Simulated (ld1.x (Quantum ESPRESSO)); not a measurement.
## Dy (Z = 66) TM: all-electron and pseudo phase curves

ld1.x (Quantum ESPRESSO) 7.5 input, shortened:

```
&input
   title='Dy', zed=66., rel=1, dft='PBE', iswitch=3,
   config='[Xe] 4f10 5d0.5 6s1.5 6p0'
 /
 &inputp
   pseudotype=2, tm=.true., lloc=0,
   nlcc=.true., new_core_ps=.true., rcore=1.15
 /
4
5P  2  1   6.00   0.00  2.05  2.05  0.0
5D  3  2   0.50   0.00  2.95  2.95  0.0
4F  4  3  10.00   0.00  1.35  1.35  0.0
5S  1  0   2.00   0.00  1.20  1.20  0.0
 &test
   configts(1)='4f10 5s2 5p6 5d0.5 6s1.5 6p0'
 /
```

Occupied shells without a wave of their own: 6s. They enter only through the test configuration that unscreens the potential, and ld1.x also counts them in the model core charge.

The phase is arctan(r·u′/u) with u = r·R(r), unwrapped; energies in Ry, scanned from -6 to 5 Ry. A pole is an energy at which the radial function vanishes at the test radius. The pseudo phase is shifted by a multiple of π to meet the all-electron one at the reference energy, and phase errors are pseudo minus all-electron; the curves can meet again beyond the range given. Levels narrower than the energy grid can be missing from the lists of poles.

Question: For each channel, where are the poles, and over which energies does the pseudopotential scatter like the atom?

Answer:

| channel | radius (bohr) | reference energy (Ry) | poles, all-electron | poles, pseudo | unbroken range about the reference energy with phases within 0.05 rad | phase error 1 Ry above the reference energy (rad) |
| --- | --- | --- | --- | --- | --- | --- |
| s | 3.21 | -3.56 | -3.54, 1.63 | -3.54, 1.59 | below 3.6 | -0.000 |
| p | 3.21 | -1.83 | -1.76, 2.77 | -1.76, 2.69 | below 0.6 | -0.001 |
| d | 3.21 | -0.07 | 0.53, 4.84 | 0.53, 4.87 | the whole range | +0.001 |
| f | 3.21 | -0.20 | -0.18, 2.99 | -0.18, 3.08 | below 1.3 | +0.006 |

ld1.x takes every shell without a wave as core, so the model core holds the 6s electrons as well and exchange and correlation see them twice. This cancels in the reference configuration, but the file is broken for other ones, and its errors say nothing about a proper core correction.

Phases in the d channel:

```
E (Ry)  all-electron  pseudo
 -6.00         1.443   1.443
 -5.48         1.437   1.437
 -4.96         1.430   1.430
 -4.44         1.422   1.422
 -3.92         1.412   1.412
 -3.40         1.400   1.400
 -2.88         1.384   1.384
 -2.36         1.363   1.363
 -1.84         1.333   1.333
 -1.32         1.282   1.282
 -0.80         1.171   1.171
 -0.28         0.622   0.622
  0.24        -1.367  -1.367
  0.76        -1.658  -1.657
  1.28        -1.811  -1.810
  1.80        -2.069  -2.062
  2.32        -3.128  -3.088
  2.84        -4.262  -4.250
  3.36        -4.516  -4.511
  3.88        -4.617  -4.614
  4.40        -4.675  -4.673
  4.92        -4.718  -4.716
```

Timing: the run behind this took 2.4 s of wall time on one thread (processor not recorded).
